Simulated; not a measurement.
Input (CCSD(T)/STO-3G):

Input:
```yaml
crystal:
  periodic: [false, false, false]
  atoms:
    - {symbol: Na, position_ang: [-0.00000000, -0.00000000, -0.86395243]}
    - {symbol: O, position_ang: [0.00000000, 0.00000000, 1.18793459]}
basis:
  gaussian:
    orbitals: STO-3G
magnetization: {spin_polarized: true, initial_magnetization: 1}
correlation: {method: ccsd_t, electrons: outside_noble_gas}
```

Output:

```
Functional definition: HF
integrals: 0.00 GiB planned
152 factors; integrals over basis functions are off by at most 1.7e-4 eV
mean field: 0.04 GiB planned
mean field evaluation 1: about -6355.2430 eV, gradient 1.1e1 eV
mean field evaluation 2: about -6355.2484 eV, gradient 1.1e1 eV
mean field evaluation 4: about -6356.4762 eV, gradient 5.3e-1 eV
mean field evaluation 8: about -6356.4809 eV, gradient 6.4e-3 eV
mean field evaluation 16: about -6356.4639 eV, gradient 2.2e-1 eV
mean field evaluation 32: about -6356.4805 eV, gradient 1.6e-1 eV
mean field evaluation 64: about -6356.4822 eV, gradient 1.2e-1 eV
mean field -6356.48087086 eV, -233.5963634266 hartree, gradient 1.5e-6 eV, S^2 0.764806; 3 other end points of the search recorded, 0 dependent functions left out
determinant -6356.48087086 eV, -233.5963634266 hartree, with singles and doubles -6356.95209613 eV, -233.6136806358 hartree
determinant -6354.79698181 eV, -233.5344816455 hartree, with singles and doubles -6355.02006909 eV, -233.5426799516 hartree
6 core orbitals not correlated
reference -6356.48087086 eV, -233.5963634266 hartree; 4, 3 occupied and 4, 5 virtual orbitals, 152 factors
second order -0.33227351 eV of doubles, -0.00000000 eV of singles
coupled cluster: 0.04 GiB planned
cycle   1  -0.47207033 eV  change   -8.5e-4 eV  update   2.4e-3
cycle   2  -0.47392571 eV  change   -1.9e-3 eV  update   1.9e-3
cycle   3  -0.47568095 eV  change   -1.8e-3 eV  update   1.3e-3
cycle   4  -0.47631129 eV  change   -6.3e-4 eV  update   5.3e-4
cycle   5  -0.47669543 eV  change   -3.8e-4 eV  update   1.8e-4
cycle   6  -0.47688130 eV  change   -1.9e-4 eV  update   6.9e-5
cycle   7  -0.47691407 eV  change   -3.3e-5 eV  update   1.4e-5
cycle   8  -0.47691836 eV  change   -4.3e-6 eV  update   3.7e-6
perturbative correction -0.01915226 eV, -0.0007038326 hartree
Total energy: -6356.97694148 eV, -233.6145936857 hartree
```
